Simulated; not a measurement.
An input meant for [GaCl4]- (GaCl4⁻) (charge -1, singlet; with a point charge).

```yaml
crystal:
  periodic: [false, false, false]
  atoms:
    - {symbol: Ga, position_ang: [0.000046, 0.000004, 0.000003]}
    - {symbol: Cl, position_ang: [0.020039, -0.033090, 4.220161]}
    - {symbol: Cl, position_ang: [3.972195, 0.020075, -1.425549]}
    - {symbol: Cl, position_ang: [-2.003865, 3.452282, -1.370253]}
    - {symbol: Cl, position_ang: [-1.988415, -3.439270, -1.424344]}
basis:
  gaussian: {orbitals: aug-pcseg-2, point_charges: [{charge: 0.50, position_ang: [6.741, 0.071, 0.250]}]}
total_charge: -1
hamiltonian: {xc: {name: HF}}
correlation: {method: mp2, electrons: all}
scf: {omitted_lower_state_checks: [starts]}
output: {forces: true}
```

```sh
$ dft run in.yaml --threads 4 --pin off --events-out ev --progress --plain --max-ram 3916MiB
```

Output, abridged:

```
Functional definition: HF
1685 factors; integrals over basis functions are off by at most 8.2e-4 eV
mean field evaluation 1: about -102344.7715 eV, gradient 1.9e1 eV
mean field evaluation 2: about -102344.7765 eV, gradient 1.9e1 eV
mean field evaluation 4: about -102346.3598 eV, gradient 1.2e1 eV
mean field evaluation 8: about -102346.9530 eV, gradient 1.5e0 eV
mean field evaluation 16: about -102346.9618 eV, gradient 1.3e-3 eV
mean field -102346.96176071 eV, -3761.1814714438 hartree, gradient 2.7e-6 eV, S^2 0.000000; 0 other end points of the search recorded, 0 dependent functions left out; unrestricted orbitals would lower it
mean field evaluation 32: about -102352.3402 eV, gradient 1.7e-1 eV
unrestricted determinant -102352.37396437 eV, -3761.3803662596 hartree, S^2 1.0205
reference -102346.96176071 eV, -3761.1814714438 hartree; 50, 50 occupied and 209, 209 virtual orbitals, 1685 factors
second order -37.51741394 eV of doubles, -0.00000000 eV of singles
Total energy: -102384.47917466 eV, -3762.5602109761 hartree
Atom 0 at     0.000046     0.000004     0.000003 Å, force     0.975498     0.004512    -0.359937 eV/Å
Atom 1 at     0.020039    -0.033090     4.220161 Å, force     0.040396    -0.005564     0.767257 eV/Å
Atom 2 at     3.972195     0.020075    -1.425549 Å, force     0.363849     0.011560     0.572009 eV/Å
Atom 3 at    -2.003865     3.452282    -1.370253 Å, force    -0.351164     0.682108    -0.267580 eV/Å
Atom 4 at    -1.988415    -3.439270    -1.424344 Å, force    -0.348498    -0.679761    -0.278776 eV/Å
Dipole moment:    -3.711064    -0.020773     1.178922 e Å
Checks for a lower state left out: starts
```

(1) Something in this input is off. What?

Results:

(1) The coordinates are in bohr but typed as ångström. The run converged. The result belongs to that input, not to the species as meant. The restricted singlet (for correlated methods, its reference) is unstable: a solution with broken spin symmetry lies lower.

The run behind this (5 atoms in its input) took 41 s of wall time on 4 threads of AMD EPYC 9B14. The host was shared, so the time is rough. The program was a development build.
